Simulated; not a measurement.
Two structures of CH$_{3}$ClF$_{3}$Si, doublet, reached by relaxing down either side of one saddle point (PBE0-D4/def2-TZVP). Energies are electronic, without zero-point energy. Program: an electronic-structure code. Basis: def2-TZVPP and def2-QZVPP. Cores are frozen in the correlated methods; orbitals are unrestricted. Extrapolation: Hartree–Fock as exp(−7.88 √X), correlation as X^−2.97. First:

```csv
atom,x (Å),y (Å),z (Å)
H1,0.4236,-0.7305,1.2524
Si2,0.8167,-1.7667,0.2698
Cl3,0.3673,-1.0791,-1.6135
C4,-0.8614,1.8941,-0.1172
F5,-1.9864,1.6322,-0.7390
F6,-1.0749,2.5585,0.9970
F7,-0.0177,2.5283,-0.8962
H8,2.2735,-2.0203,0.3410
H9,0.0593,-3.0166,0.5057
```

Second:

```
9
angstrom
H -0.5944 1.1399 -1.0666
Si 0.9998 -2.1085 0.6477
Cl 0.5787 -1.4983 -1.2767
C -0.8413 1.8235 -0.2523
F -2.1471 2.0853 -0.2378
F -0.5083 1.2833 0.9208
F -0.1818 2.9728 -0.3870
H 2.4647 -2.3454 0.7410
H 0.2296 -3.3527 0.9109
```

**Question.** Which bonds change from the first to the second?

**Answer.** CF₃ ([F][C]([F])[F]) + SiH₃Cl ([SiH3][Cl]) → CHF₃ ([F][CH]([F])[F]) + SiH₂Cl ([SiH2][Cl]); bonds formed: H1–C4; bonds broken: H1–Si2.

**Question.** Give the saddle point's structure and its height above each. (An estimate is asked for; the value comes from the calculation.)

**Answer.** By the calculation: 8.40 kcal/mol above the first and 26.01 kcal/mol above the second (CCSD(T) at an estimated basis limit (MP2 extrapolated from triple and quadruple zeta, plus CCSD(T) − MP2 in triple zeta)).
H1  (-0.007, 0.032, 0.098)
Si2  (0.649, -1.428, 0.071)
Cl3  (0.766, -2.017, -1.890)
C4  (-0.675, 1.508, 0.070)
F5  (-1.868, 1.419, -0.484)
F6  (-0.777, 1.945, 1.312)
F7  (0.102, 2.308, -0.634)
H8  (2.016, -1.383, 0.644)
H9  (-0.207, -2.385, 0.813)
(Å)

No T1 diagnostic of these runs exceeds 0.015. ⟨S²⟩ of the unrestricted Hartree–Fock references: 0.75 to 0.77 (a pure state has 0.75). The end structure is not quite a true minimum (one mode of 51i cm⁻¹).

Radical steps of this kind take place in plasma deposition and etching.

Labels in which every atom is bracketed show which atoms are joined, not bond orders.

For scale, one of the runs: CCSD(T)/def2-TZVPP, 250 basis functions (an equivalent command: `dft run in.yaml --threads 2 --backend cuda`). Time: 12 s of wall clock on 2 CPU threads and a share of one NVIDIA H100; the host was shared. Peak host memory: 0.88 GiB.
